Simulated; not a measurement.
`[SiH3][SiH2][SnH3]` + `N=C=O` → `O=C=[N][SnH3]` + `[SiH3][SiH3]`  (cleavage of the Sn–Si bond)

Isolated molecules relaxed with PBE0-D4/def2-TZVP; ΔE leaves out vibrations. CCSD(T)/CBS is the MP2 limit (def2-TZVPP, def2-QZVPP) plus CCSD(T) − MP2 in def2-TZVPP, frozen cores. This one scheme is used for every species. DFT in def2-TZVPP. B3LYP here is the variant with VWN-RPA as its local correlation; programs differ in this. HSE06 is defined as in plane-wave codes. def2 core potentials past Kr. For Sn outer-core shells are correlated without core-valence functions, which leaves a few kJ/mol of doubt a bond. Each species was taken in one conformer, which may not be the lowest.

CCSD(T)/CBS gives -2.9 kcal/mol.

Task: Another level gave -2.5 kcal/mol. Which?
A. r2SCAN/def2-TZVPP
B. HSE06/def2-TZVPP
C. B3LYP-D4/def2-TZVPP
D. LDA (SPW92)/def2-TZVPP

Result: C. B3LYP-D4 -2.5, r2SCAN -1.4, LDA (SPW92) 2.8, HSE06 -0.4 kcal/mol.

Largest T1 diagnostic among the species: 0.018.

In def2-TZVPP, CCSD(T) changes the Hartree–Fock value by +6.0 kcal/mol (the triples alone add +0.7 kcal/mol) and MP2 changes it by +5.7 kcal/mol. From PBE to PBE0 (25 % exact exchange), in def2-TZVPP and without D4, ΔE moves by −1.3 kcal/mol.

CCSD(T)/CBS has its own doubt, a few kJ/mol and more with outer-core shells, so smaller differences from it don't rank the levels.

Wall times of runs on species here (4 to 11 atoms): PBE0-D4/def2-TZVPP single point (4 runs), 1.1 to 2.6 s each; MP2/def2-QZVPP single point (3 runs), 7 to 23 s each; CCSD(T)/def2-TZVPP single point (4 runs), 3.2 s to 1.8 min each; PBE0-D4/def2-TZVP vibrational analysis (4 runs), 16 s to 1.8 min each. They ran on 2 to 4 threads of Arm Neoverse V2 (where recorded). Some hosts were shared with other jobs. The program was a development build.
